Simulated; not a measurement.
The plutonium ion Pu35+, configuration [Kr] 4d10 4f13. All-electron calculation, scalar-relativistic Kohn-Sham, PBE, spin-unpolarised, spherical densities, point nucleus. Program: a radial shooting solver on a logarithmic mesh with Libxc functionals.

Unscreened Slater integrals over Kohn-Sham orbitals (eV).

integral,value
"F0(4f,4f)",76.611
"F2(4f,4f)",40.227
"F4(4f,4f)",26.157
"F6(4f,4f)",19.106
"F0(4f,4d)",74.056
"F2(4f,4d)",36.994
"F4(4f,4d)",24.034
"G1(4f,4d)",39.501
"G3(4f,4d)",26.703
"G5(4f,4d)",19.452
"F0(4f,4p)",74.944
"F2(4f,4p)",37.990
"G2(4f,4p)",31.283
"G4(4f,4p)",22.606
"F0(4f,4s)",77.815
"G3(4f,4s)",28.304
"F0(4d,4d)",72.825
"F2(4d,4d)",37.199
"F4(4d,4d)",25.204
"F0(4d,4p)",73.575
"F2(4d,4p)",37.814
"G1(4d,4p)",47.496
"G3(4d,4p)",30.193
"F0(4d,4s)",76.054
"G2(4d,4s)",37.862
"F0(4p,4p)",74.509
"F2(4p,4p)",38.890
"F0(4p,4s)",77.037
"G1(4p,4s)",51.516
"F0(4s,4s)",79.958

Derived for the open shells (J is the average intra-shell exchange parameter used in DFT+U). 4f: F4/F2 = 0.650, F6/F2 = 0.475, J = (286 F2 + 195 F4 + 250 F6)/6435 = 3.323 eV.

Run time: the calculation behind this took 0.16 s on one thread (processor not recorded).
